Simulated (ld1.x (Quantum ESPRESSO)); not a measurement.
# Pseudopotential generation for Ca (Z = 20): ultrasoft, PBEsol, scalar-relativistic.

```json
{"Element": "Ca", "Generator": "ld1.x (Quantum ESPRESSO) 7.5", "Type": "ultrasoft", "Functional": "PBEsol", "Relativity": "scalar-relativistic", "Frozen core": "[Ne]", "Valence charge": "10", "Reference configuration": "3s2 3p6 3d1 4s1 4p0", "Partial waves": "3s (bound): rcut 1.55, rcutus 1.65 bohr; 4s (bound): rcut 1.55, rcutus 1.65 bohr; 3p (bound): rcut 1.75, rcutus 2.15 bohr; 4p (bound, empty): rcut 1.75, rcutus 2.15 bohr; 3d (bound): rcut 2.55, rcutus 2.85 bohr; 3d channel at 0.5 Ry: rcut 2.55, rcutus 2.85 bohr", "Local potential": "all-electron potential smoothed inside 1.40 bohr (lloc = -1)", "Core correction": "Bessel-smoothed model core inside 1.55 bohr", "Augmentation charge": "PSQ, inside the norm-conserving radii"}
```

All-electron outer shells of the reference configuration (PBEsol, scalar-relativistic, ld1.x):

```tsv
shell	level (eV)	outermost node (bohr)	outermost maximum (bohr)
2s	-411.16	0.10	0.30
2p	-331.92	–	0.25
3s	-44.66	0.45	0.99
3p	-25.80	0.42	1.06
4s	-3.30	1.44	3.55
4p	-1.22	1.66	4.79
3d	-0.75	–	1.39
```

**Question.** Is the overlap operator S = 1 + Σ q|β⟩⟨β| positive definite (Bessel basis up to 400 Ry)?

**Answer.** No: its lowest eigenvalue is -1.318, in the s channel, so the generalised eigenproblem breaks down once the basis is large enough.

Its largest configuration-test error is +22 meV (3s2 3p6 3d0 4s2 4p0). Test run stopped at test 4 of 7 (negative rho), 1 before it not solved. Not counted: 3s2 3p6 3d0 4s1 4p0 (pseudo-atom not self-consistent, printed error +330 meV).

The ghost test of this file was not conclusive. Its overlap operator is not positive definite in a basis up to 400 Ry (lowest eigenvalue s -1.32, p -0.99), so the file is unfit for use: the generalised eigenproblem breaks down once the basis is large enough, and its test numbers describe a broken file.

Cost: the run behind this took 1.5 s of wall time on one thread (processor not recorded).
